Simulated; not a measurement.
Se2+, configuration [Ar] 3d10 4s2 4p2. Method: scalar-relativistic Kohn-Sham, PBE, spin-unpolarised, spherical densities, finite nucleus; Fermi nuclear charge, rms radius 4.14 fm; computed with a radial shooting solver on a logarithmic mesh with Libxc functionals.

X-ray form factor f0, the Fourier transform of the density (f0(0) = 32):

| sin(theta)/lambda (1/angstrom) | f0 (electrons) |
|---|---|
| 0.05 | 31.568 |
| 0.1 | 30.389 |
| 0.15 | 28.737 |
| 0.2 | 26.903 |
| 0.25 | 25.089 |
| 0.3 | 23.384 |
| 0.4 | 20.333 |
| 0.5 | 17.639 |
| 0.6 | 15.228 |
| 0.8 | 11.361 |
| 1 | 8.826 |
| 1.25 | 7.043 |
| 1.5 | 6.062 |
| 2 | 4.769 |

Timing: the calculation behind this took 0.08 s (wall time) on one thread of Arm Neoverse V2. The host was shared with other jobs, which can slow a run.
